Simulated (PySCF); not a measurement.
[Cu(OH)2] (charge 0, multiplicity 2)

These are r2SCAN-D4/def2-TZVP // r2SCAN-D4/def2-SVP run with PySCF values and carry that method's errors.

```
Property                                                                            Value
------------------------------------------------------------  ---------------------------
highest occupied spin orbital                                                    -6.80 eV
dipole moment                                                                   0.558 e·Å
mean distance from the central atom to its bonded neighbours                      1.750 Å
coordination number                                                                     2
charge on the central atom (Mulliken)                                              0.49 e
charge on the central atom (meta-Löwdin)                                           0.93 e
spin population on the central atom (Mulliken)                                       0.41
total energy                                                                -1792.1644 Ha
cost                                                          very roughly 6 core-minutes
```

Bond lengths (Å): Cu1–O2 1.750, Cu1–O4 1.750, O2–H3 0.969, O4–H5 0.969. Angles (°): O2–Cu1–O4 174.7, Cu1–O2–H3 115.0, Cu1–O4–H5 115.0.
Charge 0, spin multiplicity 2.
